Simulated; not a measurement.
Species: Pt phthalocyanine, charge 0, multiplicity 1, gas phase. Level: B3LYP-D3(BJ)/def2-SVP // PBE-D3(BJ)/def2-SVP. B3LYP has the VWN-RPA correlation part, as in Gaussian. The multiplicity was assumed; other spin states weren't computed. def2 core potentials replace the inner electrons of Pt. The geometry has D4h symmetry (within 0.05 Å) and had no frequency check at the DFT level, so a distortion to lower symmetry isn't ruled out. 1 Ha = 27.2114 eV.

```csv
state (all at the geometry of the parent),total energy (Ha)
"parent, N electrons",-1785.62362
N − 1 electrons,-1785.38950
N + 1 electrons,-1785.69320
```

Work out the vertical ionisation energy, the vertical electron affinity, and from them the chemical potential μ = −(IE + EA)/2, the hardness η = IE − EA and the electrophilicity μ²/(2η).

IE = E(N − 1) − E(N) = 0.23412 Ha = 6.37 eV. EA = E(N) − E(N + 1) = 0.06958 Ha = 1.89 eV. Both are measured against an electron at rest far away. Fundamental gap IE − EA = 4.48 eV. The basis has no diffuse functions, which puts the anion too high, so the affinity is too small and the gap too large. μ = −(6.37 + 1.89)/2 = -4.13 eV. η = 4.48 eV. μ²/(2η) = 1.90 eV.
